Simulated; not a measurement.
Reaction (substitution at a C–C bond): `CC(N)([SiH3])S` + `[F][GaH][SeH]` → `C[Se][GaH][F]` + `NC([SiH3])S`

Computed with an electronic-structure code on PBE0-D4/def2-TZVP structures; ΔE is electronic, products minus reactants. CBS: MP2 limit from def2 TZ/QZ plus the TZ coupled-cluster correction, frozen cores. For Ga, Se outer-core shells are correlated without core-valence functions, which leaves a few kJ/mol of doubt a bond. Scalar relativity is left out up to krypton. Each species was taken in one conformer, which may not be the lowest.

| species | CCSD(T)/CBS(def2) energy (Eh) |
| --- | --- |
| `CC(N)([SiH3])S` | -823.06932 |
| `[F][GaH][SeH]` | -4425.71391 |
| `C[Se][GaH][F]` | -4464.97288 |
| `NC([SiH3])S` | -783.80261 |

(1) Work out ΔE.

Largest T1 diagnostic among the species: 0.012.

Results:

(1) ΔE = (-4464.97288) + (-783.80261) − (-823.06932) − (-4425.71391) = 0.00774 Eh = +0.21 eV.

In def2-TZVPP, CCSD(T) changes the Hartree–Fock value by +0.08 eV (the triples alone add +0.01 eV) and MP2 changes it by +0.09 eV. The D4 term adds +0.05 eV with B3LYP and +0.03 eV with PBE0; it sums over pairs of atoms, weighted by their polarisabilities, and B3LYP, whose exchange is more repulsive, gets the larger term.

B3LYP here is the variant with VWN-RPA as its local correlation; programs differ in this.

Wall-clock times of runs on species here (5 to 14 atoms): PBE0-D4/def2-TZVPP single point (4 runs), 2.1 to 4.5 s each on 2 to 4 threads; CCSD(T)/def2-TZVPP single point (4 runs), 9 s to 13 min each on 2 to 4 threads, plus one NVIDIA H100 GPU for one of the runs. They ran on Arm Neoverse N1 or Arm Neoverse V2 (where recorded). Some hosts and some GPUs were shared with other jobs. The program was a development build.
